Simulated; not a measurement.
# Loss of CH4: C2H10GaN → CH6GaN + CH4

Species: C2H10GaN `C[NH+](C)[GaH3-]`, singlet; CH6GaN `C[NH][GaH2]`, singlet; CH4 (methane) `C`, singlet. This is a balance of energies; it says nothing on the path, which may need atoms to shift.

Shapes, held fixed at every level: PBE0-D4/def2-TZVP. Programs: an electronic-structure code. The zero-point and thermal change to 298 K, harmonic and unscaled (PBE0-D4/def2-TZVP), is -4.9 kJ/mol.

```
                level                    kind  ΔH(298 K) (kJ/mol)  less CCSD(T)/def2-TZVPP
          HF/def2-SVP            Hartree–Fock               -24.2                     -9.4
    PBE-D4/def2-TZVPP                     GGA               -20.7                     -5.9
 r2SCAN-D4/def2-TZVPP                meta-GGA               -17.8                     -3.0
r2SCAN0-D4/def2-TZVPP           global hybrid               -12.7                     +2.1
   wB97M-V/def2-TZVPP  range-separated hybrid               -16.1                     -1.3
       MP2/def2-TZVPP     perturbation theory               -19.2                     -4.4
        CCSD/def2-SVP   coupled cluster or CI               -10.0                     +4.8
   CCSD(T)/def2-TZVPP   coupled cluster or CI               -14.8                      0.0
```

The highest level, CCSD(T)/def2-TZVPP, gives ΔH(298 K) = -14.8 kJ/mol; the levels span -24.2 to -10.0. The column of differences is taken from that level and isn't an error. No measured value is set beside it here. Relativity is left out for Ga. Outer-core shells of Ga are correlated, in sets that cover them unevenly.

Timing: 21 timed runs behind this (inputs of 5 to 14 atoms) took 0.2 s to 5.8 min of wall time each (median 3.2 s), on 2 to 4 threads of Arm Neoverse V1 (where recorded). Of these: PBE-D4/def2-TZVPP single point (3 runs), 0.3 to 6.5 s each; PBE0-D4/def2-TZVP vibrational analysis (3 runs), 1.7 s to 5.8 min each. Each time covers all that its run computed. Some hosts were shared with other jobs. The program was a development build.
